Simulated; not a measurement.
The numbers below are computed, except where a source is named.
Species: No IV. Configuration: [Hg] 5f13 6p4 6d2 (not the ground configuration). Code: a radial shooting solver on a logarithmic mesh with Libxc functionals. Model: scalar-relativistic Kohn-Sham, PBE, spin-polarised, spherical densities, finite nucleus; open shells are filled with parallel spins first (spin-orbit coupling, left out, can overturn this in heavy ions); Fermi nuclear charge, rms radius 5.9 fm (estimated from 0.836 A^(1/3) + 0.57 fm).

Unscreened Slater integrals over Kohn-Sham orbitals (cm^-1). They are taken over the spin-up orbitals.

| integral | value |
|---|---|
| F0(6d,6d) | 92650 |
| F2(6d,6d) | 50029 |
| F4(6d,6d) | 33588 |
| F0(6d,5f) | 114060 |
| F2(6d,5f) | 36196 |
| F4(6d,5f) | 18806 |
| G1(6d,5f) | 17671 |
| G3(6d,5f) | 14042 |
| G5(6d,5f) | 10805 |
| F0(6d,6p) | 106580 |
| F2(6d,6p) | 51857 |
| G1(6d,6p) | 57195 |
| G3(6d,6p) | 36053 |
| F0(6d,6s) | 111690 |
| G2(6d,6s) | 27102 |
| F0(5f,5f) | 200640 |
| F2(5f,5f) | 99882 |
| F4(5f,5f) | 65389 |
| F6(5f,5f) | 48088 |
| F0(5f,6p) | 152880 |
| F2(5f,6p) | 65452 |
| G2(5f,6p) | 39859 |
| G4(5f,6p) | 29915 |
| F0(5f,6s) | 178370 |
| G3(5f,6s) | 53477 |
| F0(6p,6p) | 133380 |
| F2(6p,6p) | 73303 |
| F0(6p,6s) | 146300 |
| G1(6p,6s) | 89030 |
| F0(6s,6s) | 166150 |

Derived for the open shells (J is the average intra-shell exchange parameter used in DFT+U). 5f: F4/F2 = 0.655, F6/F2 = 0.481, J = (286 F2 + 195 F4 + 250 F6)/6435 = 8289 cm^-1. 6p: J = F2/5 = 14660 cm^-1. 6d: Racah B = F2/49 - 5 F4/441 = 640.2 cm^-1, C = 35 F4/441 = 2666 cm^-1, C/B = 4.16, F4/F2 = 0.671, J = (F2 + F4)/14 = 5973 cm^-1.

Run time: the calculation behind this took 0.35 s on one thread (processor not recorded).
